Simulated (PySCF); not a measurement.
A ladder of Hamiltonians for Cn⁹⁴⁺ (copernicium, charge +94)

Occupied: 1s1/2, 2s1/2, 2p1/2, 2p3/2, 3s1/2, 3p1/2, 3p3/2. Hartree-Fock calculated with PySCF 2.14 in an even-tempered Gaussian basis (18 s from 20 bohr⁻², ratio 2.3; 17 p from 24 bohr⁻², ratio 2.3), Gaussian nucleus throughout. NR is non-relativistic, sf-X2C the spin-free one-electron X2C Hamiltonian, X2C adds the bare one-electron spin-orbit term, X2C-SNSO screens it by Boettger's factors, DC is four-component Dirac-Coulomb, and the Gaunt and Breit terms are added at first order (total energies over the DC spinors, levels after relaxing the spinors in that mean field). QED terms are absent. Levels marked empty are virtual spinors of this ion; the basis has s and p functions only, so 3d, which can lie below the n = 4 levels, is absent.

```
Hamiltonian  E (hartree)
         NR  -28701.6118
     sf-X2C  -34345.4592
        X2C  -34710.6624
   X2C-SNSO  -34694.2096
         DC  -34735.0055
   DC+Gaunt  -34662.7407
   DC+Breit  -34669.0793
```

```tsv
level (eV)	NR	sf-X2C	X2C	X2C-SNSO	DC	DC+Gaunt	DC+Breit
1s1/2	-161088.0	-201875.5	-201570.8	-201584.6	-202039.2	-200962.0	-201033.8
2s1/2	-36434.6	-48650.2	-48558.4	-48562.4	-48653.2	-48505.5	-48519.7
2p1/2	-35777.4	-39059.2	-47809.8	-47558.0	-47668.8	-47433.1	-47449.3
2p3/2	-35777.4	-39059.2	-36578.9	-36618.9	-36666.6	-36545.8	-36563.2
3s1/2	-15161.6	-18917.0	-18890.7	-18891.8	-18914.5	-18876.4	-18881.2
3p1/2	-14872.6	-16200.5	-18538.0	-18473.5	-18503.4	-18444.8	-18450.4
3p3/2	-14872.6	-16200.5	-15500.1	-15511.6	-15523.4	-15491.6	-15497.4
4s1/2 (empty)	-8114.3	-9640.9	-9633.9	-9634.2	-9642.3	-9627.5	-9629.7
4p1/2 (empty)	-7996.5	-8602.5	-9492.9	-9468.8	-9480.1	-9458.0	-9460.5
4p3/2 (empty)	-7996.5	-8602.5	-8330.4	-8334.8	-8339.0	-8326.8	-8329.3
```

Problem. How large are the two-electron picture-change error of X2C and the Breit correction in the total energy?

Solution. X2C-1e lies 24.3431 hartree above Dirac-Coulomb; Gaunt adds 72.2647 and the full Breit term 65.9262 hartree.

| interval (eV) | X2C | X2C-SNSO | DC | DC+Gaunt | DC+Breit |
| --- | --- | --- | --- | --- | --- |
| 2p3/2 − 2p1/2 | 11230 | 10940 | 11000 | 10890 | 10890 |
| 3p3/2 − 3p1/2 | 3038 | 2962 | 2980 | 2953 | 2953 |
| 4p3/2 − 4p1/2 | 1163 | 1134 | 1141 | 1131 | 1131 |

Weight of the small component: 1s1/2 0.206, 2s1/2 0.0514, 2p1/2 0.0519, 2p3/2 0.0395, 3s1/2 0.0196, 3p1/2 0.0196, 3p3/2 0.0163, 4s1/2 0.00985, 4p1/2 0.00980, 4p3/2 0.00844.

The whole ladder took 130 s of wall time on 1 thread of Neoverse-V2 (shared host), launched as `OMP_NUM_THREADS=1 python relrun3.py TASK.json OUT` (a driver that calls PySCF for each Hamiltonian).
